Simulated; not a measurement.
Problem. All-electron atom: Po2+ in [Kr] 4d10 4f14 5s2 5p5 5d10 6s2 6p3 (not the ground configuration). Method: non-relativistic Kohn-Sham, PBE, spin-polarised, spherical densities, point nucleus; open shells are filled with parallel spins first (spin-orbit coupling, left out, can overturn this in heavy ions); relativity is left out, which matters for an element this heavy; computed with a radial shooting solver on a logarithmic mesh with Libxc functionals. Some entries of the table are withheld. Estimate them.

| orbital | occ. | eigenvalue (hartree) | r(max) (bohr) | <1/r> (bohr^-1) |
|---|---|---|---|---|
| 1s up | 1 | -3054.045 | 0.01196 | 83.45 |
| 1s down | 1 | -3054.037 | 0.01196 | 83.45 |
| 2s up | 1 | -518.5612 | 0.06487 | 19.70 |
| 2s down | 1 | -518.5572 | 0.06487 | 19.70 |
| 2p up | 3 | -499.9140 | 0.05027 | 19.74 |
| 2p down | 3 | -499.9070 | 0.05027 | 19.74 |
| 3s up | 1 | -125.8555 | 0.1765 | 7.683 |
| 3s down | 1 | -125.8505 | 0.1765 | 7.683 |
| 3p up | 3 | -116.9312 | 0.1657 | 7.642 |
| 3p down | 3 | -116.9251 | 0.1657 | 7.642 |
| 3d up | 5 | -100.2701 | 0.1298 | 7.582 |
| 3d down | 5 | -100.2640 | 0.1298 | 7.582 |
| 4s up | 1 | -29.47555 | 0.3901 | 3.405 |
| 4s down | 1 | -29.46612 | 0.3901 | 3.406 |
| 4p up | 3 | -25.51495 | 0.3881 | 3.322 |
| 4p down | 3 | -25.50474 | 0.3881 | 3.322 |
| 4d up | 5 | -18.18578 | 0.3781 | 3.153 |
| 4d down | 5 | -18.17474 | 0.3781 | 3.154 |
| 4f up | 7 | -8.19992 | 0.3303 | 2.861 |
| 4f down | 7 | -8.18739 | 0.3303 | 2.863 |
| 5s up | 1 | -5.98314 | 0.8357 | 1.493 |
| 5s down | 1 | -5.93761 | 0.8359 | 1.492 |
| 5p up | 3 | -4.59567 | 0.8731 | 1.394 |
| 5p down | 2 | -4.55101 | 0.8735 | 1.393 |
| 5d up | 5 | -2.28271 | 0.9802 | 1.160 |
| 5d down | 5 | -2.23791 | 0.9812 | 1.161 |
| 6s up | 1 | -1.19619 | 1.932 | (1) |
| 6s down | 1 | -1.11128 | 1.911 | (2) |
| 6p up | 3 | -0.86536 | (3) | (4) |
| 6p down | 0 | -0.77855 | (5) | (6) |

Solution. 
(1) 6s up <1/r> (bohr^-1): 0.5962
(2) 6s down <1/r> (bohr^-1): 0.6011
(3) 6p up r(max) (bohr): 2.174
(4) 6p up <1/r> (bohr^-1): 0.5184
(5) 6p down r(max) (bohr): 2.164
(6) 6p down <1/r> (bohr^-1): 0.5157

Time and hardware: the calculation behind this took 0.17 s of wall time on one thread (processor not recorded).
